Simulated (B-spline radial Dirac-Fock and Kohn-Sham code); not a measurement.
# Compton profile of Po¹⁹⁺

System: Po¹⁹⁺, configuration 1s2 2s2 2p6 3s2 3p6 3d10 4s2 4p6 4d10 4f14 5s2 5p3.

Input of the calculation (task.json; shells as n, l, electrons):

```json
{"items": [{
  "Z": 84,
  "q": 19,
  "cfg": [[1, 0, 2], [2, 0, 2], [2, 1, 6], [3, 0, 2], [3, 1, 6], [3, 2, 10], [4, 0, 2], [4, 1, 6], [4, 2, 10], [4, 3, 14], [5, 0, 2], [5, 1, 3]],
  "A": 209,
  "rrms": 5.5628,
  "do": ["scatter"],
  "s": [0.0, 0.05, 0.1, 0.15, 0.2, 0.25, 0.3, 0.35, 0.4, 0.45, 0.5, 0.6, 0.7, 0.8, 0.9, 1.0, 1.1, 1.2, 1.4, 1.6, 1.8, 2.0, 2.5, 3.0, 3.5, 4.0, 5.0, 6.0],
  "pz": [0, 0.1, 0.14, 0.19, 0.26, 0.36, 0.5, 0.69, 0.95, 1.3, 1.8, 2.5, 3.4, 4.7, 6.5, 9.0, 12.0, 17.0, 24.0, 32.0, 45.0],
  "hv_scatter": [2000, 5000, 10000, 30000, 50000, 100000, 500000, 1000000]
}]}
```

Run with: `python xray_run.py task.json out`

Calculated with a radial atomic solver, using the impulse approximation on Dirac-Fock densities. pz is in atomic units of momentum; subshell profiles are per electron, for a selection of subshells; open shells are spread over both j values by their weights.

```
  pz  J total  J 2p1/2   J 3p1/2   J 4p3/2   J 5p3/2
   0    4.158   0.0147    0.0389    0.0913     0.181
0.26    4.143   0.0147    0.0389    0.0913     0.181
0.36    4.129   0.0147    0.0389    0.0913     0.181
 0.5    4.103   0.0147    0.0389    0.0913     0.180
0.69    4.054   0.0147    0.0389    0.0913     0.179
0.95    3.965   0.0147    0.0389    0.0911     0.174
 1.3    3.814   0.0147    0.0389    0.0905     0.162
 1.8    3.563   0.0147    0.0389    0.0885     0.130
 2.5    3.219   0.0147    0.0388    0.0825    0.0749
 3.4    2.871   0.0147    0.0384    0.0691    0.0280
 4.7    2.438   0.0147    0.0373    0.0438    0.0160
 6.5    1.790   0.0147    0.0340    0.0170    0.0114
   9    1.116   0.0145    0.0267   0.00656   0.00254
  12   0.6935   0.0141    0.0167   0.00602   0.00155
  17   0.3653   0.0128   0.00540   0.00239  0.000753
  24   0.1746   0.0100   0.00156  0.000460  0.000125
  32  0.08719  0.00671   0.00142  0.000396  9.97e-05
  45  0.03509  0.00301  0.000882  0.000203  5.27e-05
```

J(0) = 4.158. The 5s1/2 subshell gives the largest part, 13 %.

Mean momentum ⟨p⟩ by subshell (a.u.): 1s1/2 94.3, 2s1/2 33.6, 2p1/2 44.0, 2p3/2 37.2, 3s1/2 16.9, 3p1/2 20.1, 3p3/2 18.1, 3d3/2 21.7, 3d5/2 21.1, 4s1/2 8.90, 4p1/2 10.0, 4p3/2 9.16, 4d3/2 10.2, 4d5/2 9.97, 4f5/2 10.7, 4f7/2 10.6, 5s1/2 4.64, 5p1/2 5.04, 5p3/2 4.73.
